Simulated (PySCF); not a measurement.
Vibration and rotation of CmMg

PBE0 constants of CmMg, nonet, about 7.0 electrons in the 5f shell (Mulliken) (PySCF, spin-free X2C with a Gaussian nucleus, basis sets Cm ANO-RCC-VDZP, Mg ANO-RCC-VDZP; masses 247.0703 and 23.9850 u):

```
ωe                          : 96.9 cm⁻¹
ωexe                        : 1.16 cm⁻¹
Be                          : 0.06099 cm⁻¹
αe                          : 0.000763 cm⁻¹
De to Cm (5f7 6d1 7s2) + Mg : 0.238 eV
```

Problem. What force constant and bond length do these constants imply?

Solution. Reduced mass μred = 21.863 u; k = 5.8918×10⁻⁷·μred·ωe² (u, cm⁻¹, mdyn/Å) = 0.121 mdyn/Å; Re = √(16.8576/(μred·Be)) (u, cm⁻¹, Å) = 3.556 Å.

Problem. Estimate the centrifugal constant D from the Kratzer relation and find the Dunham coefficient a1.

Solution. D = 4Be³/ωe² = 9.66e-08 cm⁻¹; a1 = −1 − αeωe/(6Be²) = -4.31.

The bond is weak. Basis-set superposition, not corrected here, can be much of De in a small basis, most of all at correlated wavefunction levels. Functionals without a dispersion term scatter widely for such bonds, and LDA overbinds them. Spin–orbit coupling is left out, which matters for elements this heavy, above all for dissociation energies. With d or f electrons several states lie close, and the lowest PBE0 determinant need not be the measured ground state.
